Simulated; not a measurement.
`FB(F)N[SiH3]` + `C[NH][AlH][Cl]` → `[SiH3][NH][AlH][Cl]` + `CNB(F)F`  (redistribution)

Isolated molecules relaxed with PBE0-D4/def2-TZVP; ΔE leaves out vibrations. CCSD(T)/CBS is the MP2 limit (def2-TZVPP, def2-QZVPP) plus CCSD(T) − MP2 in def2-TZVPP, frozen cores. DFT in def2-TZVPP. One conformer a species, not always the lowest.

```
  level  ΔE (kJ/mol)
 PBE-D4        -15.1
ωB97X-V        -15.2
```

(1) What does CCSD(T)/CBS give? (Estimate.)

(2) What do rigid-rotor, harmonic-oscillator terms from PBE0-D4/def2-TZVP frequencies (298.15 K, 1 bar) make of the CCSD(T)/CBS value? (Estimate.)

Largest T1 diagnostic among the species: 0.012.

Results:

(1) The calculation gave: -15.7 kJ/mol. The listed levels differ from it by 0.6, 0.5 kJ/mol.

(2) The calculation gave: ΔZPE = +0.5 kJ/mol, ΔH = -15.4 kJ/mol, ΔS = -4 J/(mol·K), ΔG = -14.3 kJ/mol. Modes under 50 cm⁻¹ make the entropy rough.

Leaving LDA and LC-ωPBE aside and taking each functional with its dispersion term where it has one, the values, not all of them listed here, spread over 2.8 kJ/mol, from BHLYP-D4 to BLYP-D4.

CCSD(T)/CBS has its own doubt, a few kJ/mol and more with outer-core shells, so smaller differences from it don't rank the levels.

Wall-clock times of runs on species here (9 atoms): BLYP-D4/def2-TZVPP single point (4 runs), 2.5 to 4.4 s each; PBE0-D4/def2-TZVP vibrational analysis (4 runs), 2.1 to 4.2 min each. They ran on 2 threads of Arm Neoverse V1 or Arm Neoverse V2 (where recorded). Some hosts were shared with other jobs. The program was a development build.
